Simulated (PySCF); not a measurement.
# SiGeH5O2F

The system: SiGeH5O2F, a small molecule; neutral, singlet. The structure, one conformer, was relaxed in the gas phase by PBE0-D3(BJ)/def2-SVP. No frequency run checks that it is a minimum.

SMILES: [OH][Ge]([OH])([F])[SiH3]

```tsv
atom	x (Å)	y (Å)	z (Å)
Ge1	-0.516	0.097	-0.324
Si2	1.199	-0.287	1.267
O3	-1.132	-1.441	-0.913
O4	-0.092	1.091	-1.726
F5	-1.839	0.995	0.387
H6	0.685	-1.198	2.327
H7	2.361	-0.899	0.560
H8	1.586	1.029	1.853
H9	-1.649	-1.346	-1.723
H10	-0.562	1.934	-1.707
```

Shieldings: GIAO PBE0/pcSseg-2. Shifts are against computed references at the same level: H TMS (σ 31.24 ppm), Si TMS (σ 341.3 ppm). Core levels by delta-SCF with SCAN, pcX-2 on the ionised atom and pcseg-1 elsewhere, spin-free X2C (2p3/2 is the spin-free 2p value less a third of a first-order spin-orbit splitting); from the vacuum level, for chosen atoms.

(1) Give the NMR and core-level values of the distinct atoms.

(2) By CAM-B3LYP/def2-SVPD (TDDFT singlets, Tamm-Dancoff triplets, ionisation by delta-SCF), where does absorption start, and what does vertical ionisation take?

Results:

(1) 
```json
{"atoms": "Ge1", "bonded to": "1 F + 2 O + 1 Si", "σ (ppm)": "1307.1", "δ (ppm)": "-", "core level (eV)": "-"}
{"atoms": "Si2", "bonded to": "1 Ge + 3 H", "σ (ppm)": "450.6", "δ (ppm)": "-109.3", "core level (eV)": "2p3/2 107.40"}
{"atoms": "O3", "bonded to": "1 Ge + 1 H", "σ (ppm)": "252.6", "δ (ppm)": "-", "core level (eV)": "1s 538.35"}
{"atoms": "O4", "bonded to": "1 Ge + 1 H", "σ (ppm)": "262.3", "δ (ppm)": "-", "core level (eV)": "1s 538.36"}
{"atoms": "F5", "bonded to": "1 Ge", "σ (ppm)": "308.9", "δ (ppm)": "-", "core level (eV)": "1s 691.17"}
{"atoms": "H6 H7 H8", "bonded to": "1 Si", "σ (ppm)": "27.47", "δ (ppm)": "3.77", "core level (eV)": "-"}
{"atoms": "H9", "bonded to": "1 O", "σ (ppm)": "29.46", "δ (ppm)": "1.78", "core level (eV)": "-"}
{"atoms": "H10", "bonded to": "1 O", "σ (ppm)": "29.90", "δ (ppm)": "1.35", "core level (eV)": "-"}
```

Values are those of this one static structure, with the three H of a rotating XH3 group averaged; atoms that internal rotation interchanges would show their mean in an NMR spectrum.

(2) The lowest singlet lies at 7.39 eV (f 0.198), the lowest triplet at 6.64 eV; vertical ionisation takes 11.07 eV.

Shieldings and excitations lack spin-orbit coupling, which matters at and next to atoms heavier than Zn.

Run times: 3 timed runs behind this (inputs of 10 atoms) took 22 s to 2.5 min of wall time each, on one thread of Arm Neoverse V2. For example: PBE0/pcSseg-2 NMR shielding, 48 s; TDDFT CAM-B3LYP/def2-SVPD, 2.5 min. This isn't a like-for-like benchmark. The hosts were shared with other jobs, which can slow a run.
